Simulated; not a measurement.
The numbers below are computed, except where a source is named.
Species: Md II. Configuration: [Rn] 5f13 7s1. Code: a radial shooting solver on a logarithmic mesh with Libxc functionals. Model: Dirac Kohn-Sham, BLYP, spin-unpolarised, spherical densities, point nucleus; open shells fill j = l - 1/2 first.

Normalised radial functions P(r) = r R(r) (large component), r in bohr:

r	5d5/2	5f5/2	7s1/2
0.001771	0.0001	0.0000	0.0383
0.002439	0.0003	0.0000	0.0431
0.003332	0.0007	0.0000	0.0463
0.004588	0.0018	0.0000	0.0465
0.006319	0.0043	0.0001	0.0413
0.008701	0.0101	0.0002	0.0284
0.01189	0.0226	0.0005	0.0065
0.01637	0.0495	0.0016	-0.0238
0.02254	0.1026	0.0047	-0.0545
0.03105	0.1966	0.0130	-0.0685
0.04241	0.3338	0.0332	-0.0465
0.05841	0.4902	0.0805	0.0179
0.08044	0.5560	0.1745	0.0856
0.1108	0.3610	0.3253	0.0771
0.1513	-0.1450	0.4899	-0.0342
0.2084	-0.6918	0.5532	-0.1308
0.287	-0.6570	0.3442	-0.0360
0.3952	0.1869	-0.1703	0.1579
0.54	1.1232	-0.7391	0.1290
0.7436	1.3271	-1.0406	-0.1509
1.024	0.8267	-0.9476	-0.2891
1.41	0.3010	-0.6515	-0.0542
1.927	0.0651	-0.3691	0.3427
2.653	0.0069	-0.1717	0.6024
3.654	0.0003	-0.0646	0.5651
5.032	0.0000	-0.0180	0.3297
6.874	0.0000	-0.0033	0.1166
9.466	0.0000	-0.0003	0.0208

5d5/2: eigenvalue -141.26 eV, 2 radial nodes at r = 0.140, 0.374 bohr, <r> = 0.742 bohr, 90 % of the charge inside 1.08 bohr. 5f5/2: eigenvalue -13.083 eV, 1 radial node at r = 0.360 bohr, <r> = 1.07 bohr, 90 % of the charge inside 1.72 bohr. 7s1/2: eigenvalue -9.775 eV, 6 radial nodes at r = 0.0128, 0.0542, 0.140, 0.304, 0.634, 1.47 bohr, <r> = 3.44 bohr, 90 % of the charge inside 5.01 bohr.

The calculation behind this took 0.29 s of wall time on one thread (processor not recorded).
